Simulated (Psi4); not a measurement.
C$_{2}$H$_{4}$NO (SMILES CC([NH-])=O), charge -1, singlet, geometry from GFN2-xTB (a gas-phase anion, which may not be bound at this level); CCSD/3-21G (Psi4).

A correct input:

The Psi4 input:
```
memory 2 GB

molecule {
-1 1
  O     0.44102955    1.19748662    0.47680953
  C     0.16163575    0.06201656    0.02088216
  N     0.95199448   -0.88773121   -0.38661403
  C    -1.33545762   -0.32173137   -0.09676049
  H    -1.85084567    0.40012995   -0.73220856
  H    -1.43095332   -1.31866720   -0.52101978
  H    -1.79883849   -0.29696355    0.89081905
  H     1.93137104   -0.59198498   -0.29049862
}

set basis 3-21g

energy('ccsd')
print_variables()
```

It converges to -206.61042 Eh.

Edit:
```diff
+symmetry d2h
 }
```

Question: What does the program do after this edit?

Answer: A point group was forced that the molecule lacks. The program stops before any SCF cycle: `Fatal Error: User specified point group (D2h) is not a subgroup of the highest`.

Edit:
```diff
 set basis 3-21g
+set docc [17, 1]
```

Question: What happens when this is run?

Answer: docc doesn't fit the electrons and irreps. The program stops before any SCF cycle: `Fatal Error: Input DOCC array has the wrong dimensions`.

Edit:
```diff
 -1 1
-  O     0.44102955    1.19748662    0.47680953
+O     0.28736296    0.57297809    0.22604948
```

Question: Predict the outcome of the edited job.

Answer: Atom 1 was placed far too close to atom 2. The run ends without an error, but with the wrong result: -202.41431 Eh against -206.61042 Eh for the correct input (4.20 Eh). Signs: nuclear repulsion 146.27 Eh in place of 113.05 Eh.

Edit:
```diff
-energy('ccsd')
+Energy('ccsd')
 print_variables()
```

Question: Predict the outcome of the edited job.

Answer: The driver's name is misspelt. The program stops before any SCF cycle: `NameError: name 'Energy' is not defined`.
